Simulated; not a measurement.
Consider the ligand exchange at a Ge–F bond: `C[S][GeH]([F])[F]` + NH₃ → `C[S][GeH]([NH2])[F]` + H–F.

Computed with an electronic-structure code on PBE0-D4/def2-TZVP structures; ΔE is electronic, products minus reactants. CBS: MP2 limit from def2 TZ/QZ plus the TZ coupled-cluster correction, frozen cores. This one scheme is used for every species. Functionals use def2-TZVPP. B3LYP here is the variant with VWN-RPA as its local correlation; programs differ in this. For Ge outer-core shells are correlated without core-valence functions, which leaves a few kJ/mol of doubt a bond. Scalar relativity is left out up to krypton. One conformer a species, not always the lowest.

```csv
level,ΔE (eV)
r2SCAN-D4,0.57
B3LYP,0.62
HF/def2-TZVPP,0.63
SCS-MP2/def2-TZVPP,0.50
CCSD/def2-TZVPP,0.48
CCSD(T)/def2-TZVPP,0.47
MP2/def2-QZVPP,0.43
MP2/CBS(def2),0.41
```

(1) What does CCSD(T)/CBS give? (An estimate is asked.)

Largest T1 diagnostic among the species: 0.012.

## Answers

(1) The calculation gave: +0.44 eV. The listed levels differ from it by 0.13, 0.18, 0.19, 0.06, 0.04, 0.03, -0.01, -0.03 eV.

The D4 term adds −0.07 eV with B3LYP and −0.04 eV with PBE0; it sums over pairs of atoms, weighted by their polarisabilities, and B3LYP, whose exchange is more repulsive, gets the larger term. From PBE to PBE0 (25 % exact exchange), in def2-TZVPP and without D4, ΔE moves by −0.04 eV.

CCSD(T)/CBS has its own doubt, a few kJ/mol and more with outer-core shells, so smaller differences from it don't rank the levels.

Wall times of runs on species here (2 to 11 atoms): PBE0-D4/def2-TZVPP single point (4 runs), 0.15 to 7.5 s each on 2 to 4 threads; PBE0-D4/def2-TZVP relaxation (4 runs), 0.76 to 41 s each on 2 to 4 threads, plus one NVIDIA H100 GPU for one of the runs. The processor was AMD EPYC 7R13 (where recorded). Some hosts and some GPUs were shared, so the times are rough. The program was a development build.
